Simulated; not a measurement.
Ideal-gas functions of `N[SiH]1BN1` at 400 K and 1 bar, from a frequency run at PBE0-D4/def2-TZVP.

Molar mass 71.95 g/mol, point group C1 (symmetry number 1), electronic degeneracy 1, moments of inertia 30.959, 119.25, 121.332 u Å². Harmonic wavenumbers (cm⁻¹, unscaled): 225, 261, 269, 334, 552, 637, 652, 689, 783, 860, 868, 907, 954, 1080, 1332, 1576, 2234, 2676, 3561, 3621, 3722.

Use S(trans) = R[1.5 ln M + 2.5 ln T − 1.1517]; rotational temperatures θ = 24.2544 K / I; S(rot) = R[ln(√π/σ · √(T³/θAθBθC)) + 1.5]; for each mode x = 1.438777 ν̃/T, S = R[x/(eˣ − 1) − ln(1 − e⁻ˣ)] and H = RT x/(eˣ − 1); 1 cm⁻¹ = 0.0119627 kJ/mol; R = 8.31446 J/(mol·K).

Q: By hand: the entropy, in J/(mol·K).

A: Translation 168.3. Rotation: θ = 0.7834, 0.2034, 0.1999 K, giving 106.3. Vibration, mode by mode: 10.30, 9.14, 8.91, 7.27, 3.86, 3.03, 2.90, 2.62, 2.00, 1.61, 1.57, 1.40, 1.23, 0.85, 0.40, 0.19, 0.02, 0.01, 0.00, 0.00, 0.00, in all 57.3. Electronic 0.0. Sum 331.9 J/(mol·K).

Q: By hand: H − E and G − E in kJ/mol, counted from the electronic energy.

A: Zero-point energy ½ × 27793 × 0.0119627 = 166.2; thermal vibration 14.2; translation, rotation and pV give 4 RT = 13.3. H − E = 193.7 kJ/mol, and G − E = 193.7 − 400 × 331.9/1000 = 60.9 kJ/mol.

Vibration gives 17 % of the entropy. The sum counts one conformer and one mirror image; others add a mixing term.

Wall times of runs on this molecule (9 atoms): PBE0-D4/def2-TZVP relaxation, 24 s; PBE0-D4/def2-TZVP vibrational analysis, 90 s. They ran on 2 threads of Arm Neoverse V2. The hosts were shared with other jobs. The program was a development build.
